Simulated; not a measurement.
Results of a calculation; reference values are marked as such.
Problem. The mean radii <r> (bohr) of the occupied orbitals of an atom or ion are listed with their occupations. Level of theory: scalar-relativistic Kohn-Sham, LDA (Slater exchange, Perdew-Wang correlation), spin-polarised, spherical densities, point nucleus (a radial shooting solver on a logarithmic mesh with Libxc functionals).

| orbital | occ. | <r> |
|---|---|---|
| 1s up | 1 | 0.01026 |
| 1s down | 1 | 0.01026 |
| 2s up | 1 | 0.04314 |
| 2s down | 1 | 0.04314 |
| 2p up | 3 | 0.04308 |
| 2p down | 3 | 0.04308 |
| 3s up | 1 | 0.1125 |
| 3s down | 1 | 0.1125 |
| 3p up | 3 | 0.1217 |
| 3p down | 3 | 0.1217 |
| 3d up | 5 | 0.1120 |
| 3d down | 5 | 0.1120 |
| 4s up | 1 | 0.2402 |
| 4s down | 1 | 0.2402 |
| 4p up | 3 | 0.2685 |
| 4p down | 3 | 0.2685 |
| 4d up | 5 | 0.2772 |
| 4d down | 5 | 0.2772 |
| 4f up | 7 | 0.2640 |
| 4f down | 7 | 0.2640 |
| 5s up | 1 | 0.4767 |
| 5s down | 1 | 0.4767 |
| 5p up | 3 | 0.5508 |
| 5p down | 3 | 0.5508 |
| 5d up | 5 | 0.6253 |
| 5d down | 5 | 0.6251 |
| 6s up | 1 | 0.9960 |
| 6s down | 1 | 0.9932 |
| 6p up | 3 | 1.259 |
| 5f up | 7 | 0.7771 |
| 6p down | 3 | 1.253 |
| 5f down | 7 | 0.7744 |
| 6d up | 5 | 1.905 |
| 6d down | 2 | 1.904 |
| 7p up | 2 | 3.971 |

Name the element and its charge. Open shells, if any, are filled with parallel spins first.

Solution. Z = 109, meitnerium, charge 0: Mt in [Rn] 5f14 6d7 7p2. The 1s radius gives Z: for a bare nucleus <r> = (2 gamma + 1)/(2Z) with gamma = sqrt(1 - (Z/c)^2), 0.01015 bohr for Z = 109, and screening makes it slightly larger (0.01026 here). The occupations add up to 109, and the charge is Z minus that.

The calculation behind this took 0.52 s on one thread (processor not recorded).
